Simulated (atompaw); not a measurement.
**Before and after: PAW (atompaw) potential for U (Z = 92)**

| Item | Value |
| --- | --- |
| Element | U (Z = 92) |
| Generator | atompaw 4.2.0.5 |
| Type | PAW |
| Functional | LDA (PW92) |
| Relativity | scalar-relativistic |
| Frozen core | [Xe] 4f14 5d10 6s2 |
| Valence charge | 12 |
| Reference configuration | 5f3 6p6 6d1 7s0.5 7p0 (charge +1.5) |
| Partial waves | 7s (bound): rc 2.75 bohr; 7s channel at 0.15 Ry: rc 3.00 bohr; 6p (bound): rc 3.00 bohr; 7p (bound, empty): rc 2.70 bohr; 6d (bound): rc 3.00 bohr; 6d channel at -0.2 Ry: rc 3.00 bohr; 5f (bound): rc 1.60 bohr; 5f channel at -0.4 Ry: rc 1.60 bohr |
| Local potential | troulliermartins scheme with l = 4 at 0.5 Ry, radius 2.40 bohr |
| Core correction | smooth core density matched at 1.70 bohr |
| Augmentation charge | besselshape compensation charge, radius 2.90 bohr; PAW radius 3.00 bohr; waves and projectors: custom polynom vanderbiltortho |

All-electron outer shells of the reference configuration (LDA (PW92), scalar-relativistic, ld1.x):

```csv
shell,level (eV),outermost node (bohr),outermost maximum (bohr)
5d,-108.55,0.43,0.80
6s,-57.67,0.78,1.35
6p,-32.90,0.89,1.61
5f,-12.99,0.44,1.07
7s,-12.34,1.74,3.25
6d,-11.18,1.07,2.32
7p,-7.82,2.17,4.22
```

Change: local potential troulliermartins scheme with l = 4 at 0.5 Ry, radius 1.50 bohr.

Cutoffs: the cutoffs (Ry, on a coarse ladder) from which the occupation-weighted sum of valence levels, in a spherical-Bessel basis at the reference potential, stays within 10 and 1 mRy of its value at 400 Ry; they do not see the model core or the augmentation charge, which bear on the density cutoff.

**Question.** What does the change do?

**Answer.** The potential gets neither clearly harder nor softer (60 Ry and 90 Ry → 60 Ry and 80 Ry); the bound ghosts move from p, s to d, p, s; the range in which the p phases agree narrows (upper end at the end of the scan → 2.9); the range in which the d phases agree widens (upper end 2.4 → at the end of the scan). A state that the projectors do not describe sees the local part alone, so a deeper or shallower local part can create or remove a ghost.

| quantity | base | changed |
| --- | --- | --- |
| cutoff, loose | 60 Ry | 60 Ry |
| cutoff, tight | 90 Ry | 80 Ry |
| loose cutoff by channel (10 mRy a level) | s 6 Ry, p 8 Ry, d 8 Ry, f 45 Ry | s 6 Ry, p 15 Ry, d 8 Ry, f 45 Ry |
| bound ghosts | s, p | s, p, d |
| s: phases at 3.01 bohr within 0.05 rad from the reference energy up to (Ry; the scan ends near 5) | 1.6 | 2.3 |
| p: phases at 3.01 bohr within 0.05 rad from the reference energy up to (Ry; the scan ends near 5) | to the end of the scan | 2.9 |
| d: phases at 3.01 bohr within 0.05 rad from the reference energy up to (Ry; the scan ends near 5) | 2.4 | to the end of the scan |
| f: phases at 3.01 bohr within 0.05 rad from the reference energy up to (Ry; the scan ends near 5) | to the end of the scan | to the end of the scan |
| lowest overlap eigenvalue by channel | s 0.04, p 0.87, d 0.93, f 0.96 | s 0.01, p 0.88, d 0.94, f 0.93 |

 A true bound ghost makes a file unfit for plane-wave use even where its test errors are small: the radial tests pick states by their node count and pass the ghost by. The cutoffs see the waves, projectors and local potential, not the compensation charge or the core.

Timing: of two timed runs behind this, the shorter took 11 s of wall time and the longer 12 s, on one thread (processor not recorded).
